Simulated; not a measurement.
Reactions of `[NH2][Sc]([Cl])[O][SiH3]`.

Program: an electronic-structure code. Geometries: PBE0-D4/def2-TZVP. ΔE: electronic, gas phase. CCSD(T)/CBS adds triple-zeta CCSD(T) − MP2 to the extrapolated MP2 energy (def2 sets, frozen cores). This one scheme is used for every species. Functionals use def2-TZVPP. Elements past krypton have def2 core potentials. For In, Mg, Sc outer-core shells are correlated without core-valence functions, which leaves a few kJ/mol of doubt a bond. Scalar relativity is left out up to krypton. One conformer a species, not always the lowest.

```tsv
reaction	ωB97M-V (kcal/mol)	CCSD/CBS(def2) (kcal/mol)	r2SCAN-D4 (kcal/mol)	CCSD(T)/CBS(def2) (kcal/mol)
`[NH2][Sc]([Cl])[O][SiH3]` + `[OH][Mg][O][SiH3]` → `[SiH3][O][Mg][O][SiH3]` + `[NH2][Sc]([OH])[Cl]`	-2.8	-3.1	-2.6	-3.1
`[NH2][Sc]([Cl])[O][SiH3]` + `CB[SiH3]` → `[CH3][Sc]([NH2])[O][SiH3]` + `[SiH3]BCl`	37.3	36.9	38.6	36.4
`[NH2][Sc]([Cl])[O][SiH3]` + `FC1NCO1` → `FC1OCN1[SiH3]` + `[NH2][Sc]([OH])[Cl]`	14.0	15.5	14.6	15.1
`[NH2][Sc]([Cl])[O][SiH3]` + CH₄ → `[CH3][Sc]([Cl])[O][SiH3]` + NH₃	31.4	30.6	32.6	30.9
`[NH2][Sc]([Cl])[O][SiH3]` + `B[SiH2]N` → `B[SiH2]N[SiH3]` + `[NH2][Sc]([OH])[Cl]`	12.6	14.0	13.3	13.6
`[NH2][Sc]([Cl])[O][SiH3]` + `C[SiH2]N` → `C[SiH2]N[SiH3]` + `[NH2][Sc]([OH])[Cl]`	12.1	13.5	12.8	13.1
`[NH2][Sc]([Cl])[O][SiH3]` + `[OH][In]([OH])[OH]` → `[OH][In]([OH])[O][SiH3]` + `[NH2][Sc]([OH])[Cl]`	2.0	2.5	2.6	2.5
`[NH2][Sc]([Cl])[O][SiH3]` → `[NH2][Sc]([OH])[Cl]` + `[SiH2]`	80.7	82.6	86.9	83.1
`[NH2][Sc]([Cl])[O][SiH3]` + CH₃OH → `C[O][Sc]([Cl])[O][SiH3]` + NH₃	-18.3	-19.0	-19.0	-19.2
`[NH2][Sc]([Cl])[O][SiH3]` + HCl → `[SiH3][O][Sc]([Cl])[Cl]` + NH₃	-25.8	-26.1	-26.6	-26.0
```

Largest T1 diagnostic: 0.017, for `[OH][In]([OH])[OH]`.

Wall times of runs on species here (2 to 13 atoms): PBE0-D4/def2-TZVPP single point (23 runs), 0.2 to 13 s each on 2 to 4 threads, plus one NVIDIA H100 GPU for 3 of the runs; PBE0-D4/def2-TZVP vibrational analysis (22 runs), 0.9 s to 4.6 min each on 2 to 4 threads, plus one NVIDIA H100 GPU for 3 of the runs. They ran on various AMD EPYC, Arm Neoverse and Intel Xeon processors (where recorded). Some hosts and some GPUs were shared, and the program was a development build.
